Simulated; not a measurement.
Question: Isoelectronic series with 20 electrons, each ion in its NIST ground configuration. All-electron calculation, scalar-relativistic Kohn-Sham, LDA (Slater exchange, Perdew-Wang correlation), spin-polarised, spherical densities, point nucleus; open shells are filled with parallel spins first (spin-orbit coupling, left out, can overturn this in heavy ions). Program: a radial shooting solver on a logarithmic mesh with Libxc functionals. Total energies (hartree) and mean radii <r> (bohr) (* marks an orbital that is empty in some or all of the ions):

ion    configuration  E (hartree)  4s up*  3d down*   3d up  3p down   3p up
Dy46+       [Ar] 3d2  -10295.1843  0.4193    0.1915  0.1912   0.2160  0.2157
W54+        [Ar] 3d2  -13311.2330  0.3601    0.1661  0.1659   0.1873  0.1871
Pb62+       [Ar] 3d2  -16807.7257  0.3136    0.1466  0.1464   0.1648  0.1647
Th70+       [Ar] 3d2  -20841.7499  0.2759    0.1310  0.1308   0.1467  0.1466
Cf78+       [Ar] 3d2  -25493.9695  0.2443    0.1182  0.1181   0.1317  0.1316

Estimate the row of Sg86+ ([Ar] 3d2).

Answer: E (hartree) -30885.4127; 4s up* 0.2170; 3d down* 0.1076; 3d up 0.1075; 3p down 0.1191; 3p up 0.1190.

Timing: 6 timed runs behind this needed 0.14 to 0.16 s of wall time each (median 0.15 s), on one thread (processor not recorded).
